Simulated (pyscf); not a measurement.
Elementary routes open to O=Mo(OH)(F)(F)–O–SiH₃ (SMILES [O]=[Mo]([OH])([F])([F])[O][SiH3]) in the gas phase (singlet surface):
A. O=Mo(=O)(F)–F (SMILES [O]=[Mo](=[O])([F])[F]) + HO–SiH₃ (SMILES O[SiH3]) (O–Si, Mo–O broken; O–Si formed)
B. O=Mo(=O)(F)–F (SMILES [O]=[Mo](=[O])([F])[F]) + HO–SiH₃ (SMILES O[SiH3]) (H–O, Mo–O broken; H–O formed)

Structures and frequencies: ωB97X-D3(BJ)/def2-SVP in PySCF.

Q: Rank the routes by free-energy barrier at 900 K, lowest first, for ωB97M-D3(BJ)/def2-TZVP energies (ideal gas, 1 atm, RRHO with modes under 100 cm⁻¹ raised to 100, one conformer, R ln 2 for chiral ones without a mode under 150 cm⁻¹).

A: A (20.2 kcal/mol), B (23.7 kcal/mol)

Route A is the fastest of these, ahead of the next by 3.5 kcal/mol. Both routes give the same products (ΔG = -25.6 kcal/mol), so only the barriers tell them apart. At 298 K A is still the fastest. A: On the product side the descent ends in an adduct with a Mo–O contact, 15.1 kcal/mol under the separated species and 15.6 kcal/mol under the saddle at ωB97X-D3(BJ)/def2-TZVP. B: On the product side the descent ends in an adduct with a Mo–O contact, 14.8 kcal/mol under the separated species and 25.6 kcal/mol under the saddle at ωB97X-D3(BJ)/def2-TZVP. Only these routes are compared; each barrier is that of the saddle found, and lower ones may exist. Elements past Kr carry the def2 core potentials, without spin-orbit coupling.
